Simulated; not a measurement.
One composition, many first guesses: ClH5Si3. Multiplicity 1 throughout.

Method: B3LYP (VWN5)/def2-TZVP, restricted as run.

```
                   start                                                                                                                             first stationary point  final structure  point group  ΔE (kcal/mol)
-  ---------------------  -------------------------------------------------------------------------------------------------------------------------------------------------  ---------------  -----------  -------------
A  Cl[SiH]1[SiH2][SiH2]1                                                                                                                                            minimum       same bonds           Cs            0.0
B  [SiH2]=[Si]([SiH3])Cl  saddle of order 2 (Cs; mode on H; against the end: Si–Si 2.14/2.34 against 2.19/2.34 Å; Cl–Si–Si–H torsions 0/120/180° against 35/53/67/170/174°)       same bonds           C1            8.7
C   [SiH2]=[SiH][SiH2]Cl                                                                                                                                            minimum       same bonds           C1            7.3
D  [SiH][Si@H]([SiH3])Cl                                                                                                                                            minimum       same bonds           C1           15.3
E     [SiH3][SiH2][Si]Cl                                                                                                                                            minimum       same bonds           C1            6.0
```

A symmetric start tends to keep its symmetry and may stop on a saddle point; such points were followed down their imaginary modes. ΔE is the electronic energy of the final structure above the lowest one found. Bonds are judged by distance (1.2 times the sum of covalent radii, 1.32 for bridging hydrogen, 1.5 where pieces are held stiffly; atoms across a flat four-ring of two O, N, S or halogen bridges, and doubly bridged s-block atoms, are not joined). A few starts can't show that the lowest structure is among them. Each isomer stands in the conformation that its start led to.
